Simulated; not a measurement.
Candidate structures and what became of them. [H6NSi2]+. Multiplicity 1 throughout.

Each start was first relaxed at a cheaper level, as named. Atoms are numbered as in the pre-relaxed start A:

```xyz
9

Si    -1.7213    -0.1367     0.0000
N     -0.2548     0.6534     0.0000
Si     1.4749    -0.1678     0.0000
H     -2.9860     0.6360     0.0000
H     -1.7281    -1.6146     0.0000
H     -0.2737     1.6827     0.0000
H      2.8316    -0.8478     0.0000
H      1.9831     1.2539     0.0000
H      0.6742    -1.4592     0.0000
```
Charge +1, spin multiplicity 1.

Method: frozen-core MP2/def2-TZVP, restricted.

|  | start | first stationary point | final structure | point group; torsions Si1-N2-Si3-H7, H4-Si1-N2-Si3 (°) | ΔE (kcal/mol) |
|---|---|---|---|---|---|
| A | flat 2D drawing taken as the geometry; pre-relaxed with PBE/def2-TZVP | first-order saddle (Cs; mode on H; against the end: N–Si 1.66/1.90 against 1.64/1.82 Å; sorted bond angles differing by up to 59°) | same bonds | Cs; -120, 180 | 0.0 |
| B | torsions set: Si1-N2-Si3-H7 = -60 deg, H4-Si1-N2-Si3 = 0 deg; pre-relaxed with PBE/def2-TZVP | minimum | same bonds | Cs; 0, 0 | 0.0 |
| C | reference geometry (rough xTB geometry); pre-relaxed with PBE/def2-TZVP | minimum | same bonds | Cs; 119, 0 | 0.0 |

A symmetric start tends to keep its symmetry and may stop on a saddle point; such points were followed down their imaginary modes. ΔE is the electronic energy of the final structure above the lowest one found. Bonds are judged by distance (1.2 times the sum of covalent radii, 1.32 for bridging hydrogen, 1.5 where pieces are held stiffly; atoms across a flat four-ring of two O, N, S or halogen bridges, and doubly bridged s-block atoms, are not joined). An optimiser finds the nearest stationary point, so a lower structure may exist.
